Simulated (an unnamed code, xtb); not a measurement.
## CH3CuFGa: which of two structures lies lower

We compare X, a singlet given by its coordinates, with Y, a singlet given by its coordinates. Both are isolated molecules in the gas phase, relaxed with B3LYP-D3(BJ)/def2-SVP.

X (Å):

```yaml
atoms:
  - { symbol: C, position_ang: [-2.2541, -1.2340, -1.7764] }
  - { symbol: Cu, position_ang: [-1.3786, 0.4373, -1.3286] }
  - { symbol: F, position_ang: [0.3466, 3.8297, 0.1813] }
  - { symbol: Ga, position_ang: [-0.3660, 2.4081, -0.5720] }
  - { symbol: H, position_ang: [-1.5131, -1.9907, -2.0848] }
  - { symbol: H, position_ang: [-2.9669, -1.0895, -2.6058] }
  - { symbol: H, position_ang: [-2.8091, -1.6273, -0.9081] }
```

Close contacts (Å): C1–Cu2 1.94, Cu2–Ga4 2.34, F3–Ga4 1.76, C1–H5 1.10, C1–H6 1.10, C1–H7 1.10.

Y (Å):

```xyz
7

C    -1.7238    0.3607    0.6742
Cu    0.1292    0.4092    0.2482
F     1.9755    0.1176   -0.3069
Ga    1.3564   -1.6262   -0.8291
H    -1.9500   -0.4322    1.4064
H    -2.0124    1.3319    1.1148
H    -2.3411    0.1911   -0.2236
```

Close contacts (Å): C1–Cu2 1.90, Cu2–F3 1.95, Cu2–Ga4 2.61, F3–Ga4 1.92, C1–H5 1.10, C1–H6 1.10, C1–H7 1.10.

Quicker runs give these differences E(Y) − E(X): GFN2-xTB +0.6 kcal/mol; HF/STO-3G +38.4 kcal/mol (at GFN2-xTB geometries); r2SCAN-D4/def2-SVP −12.8 kcal/mol (at GFN2-xTB geometries).

Q: Estimate which is lower in electronic energy at CCSD(T)/def2-SVP + ΔMP2/def2-TZVPP, and by roughly how much.

A: The CCSD(T)/def2-SVP + ΔMP2/def2-TZVPP calculation puts structure Y lower, by 3.5 kcal/mol.

The same difference at several levels:

```json
{"level": "GFN2-xTB", "geometry": "GFN2-xTB", "E(Y) − E(X) (kcal/mol)": "+0.6", "departure from the last row (kcal/mol)": "+4.0", "job, with rough time for the two": "optimisation"}
{"level": "HF/STO-3G", "geometry": "GFN2-xTB", "E(Y) − E(X) (kcal/mol)": "+38.4", "departure from the last row (kcal/mol)": "+41.9", "job, with rough time for the two": "single point, 13 s"}
{"level": "r2SCAN-D4/def2-SVP", "geometry": "GFN2-xTB", "E(Y) − E(X) (kcal/mol)": "−12.8", "departure from the last row (kcal/mol)": "−9.3", "job, with rough time for the two": "single point, 7.3 s"}
{"level": "B3LYP-D3(BJ)/def2-SVP", "geometry": "B3LYP-D3(BJ)/def2-SVP", "E(Y) − E(X) (kcal/mol)": "−10.1", "departure from the last row (kcal/mol)": "−6.6", "job, with rough time for the two": "optimisation, 68 s"}
{"level": "HF/def2-SVP", "geometry": "B3LYP-D3(BJ)/def2-SVP", "E(Y) − E(X) (kcal/mol)": "−5.7", "departure from the last row (kcal/mol)": "−2.2", "job, with rough time for the two": "part of the CCSD(T) run"}
{"level": "MP2/def2-SVP", "geometry": "B3LYP-D3(BJ)/def2-SVP", "E(Y) − E(X) (kcal/mol)": "−6.7", "departure from the last row (kcal/mol)": "−3.2", "job, with rough time for the two": "part of the CCSD(T) run"}
{"level": "CCSD(T)/def2-SVP", "geometry": "B3LYP-D3(BJ)/def2-SVP", "E(Y) − E(X) (kcal/mol)": "−7.8", "departure from the last row (kcal/mol)": "−4.3", "job, with rough time for the two": "single point"}
{"level": "CCSD(T)/def2-SVP + ΔMP2/def2-TZVPP", "geometry": "B3LYP-D3(BJ)/def2-SVP", "E(Y) − E(X) (kcal/mol)": "−3.5", "departure from the last row (kcal/mol)": "", "job, with rough time for the two": "single point, 68 s"}
```

GFN2-xTB, HF/STO-3G put the two in the other order. The largest departure from CCSD(T)/def2-SVP + ΔMP2/def2-TZVPP is that of HF/STO-3G, 41.9 kcal/mol. A small imaginary or near-zero mode remains, so no thermal terms are given. The last row adds to CCSD(T) the change of the MP2 difference between the two basis sets, here +4.3 kcal/mol, a large step that makes the value less sure.

The T1 diagnostic of structures X and Y is large, so the coupled-cluster value is less sure. The correlated steps freeze 16 core orbitals; the filled d shell of Ga is correlated; the last core shell of Cu is correlated, in a basis made for valence electrons. Run with the unnamed code, xtb 6.7.1; the last row on 2 threads of Arm Neoverse V1 on a shared host.

Wall-clock times with 7 atoms in the input: unnamed code (12 runs), 2.8 s to 1.8 min each. They ran on 2 threads of Arm Neoverse V1. The machines were shared with other jobs. The unnamed code was a development build.
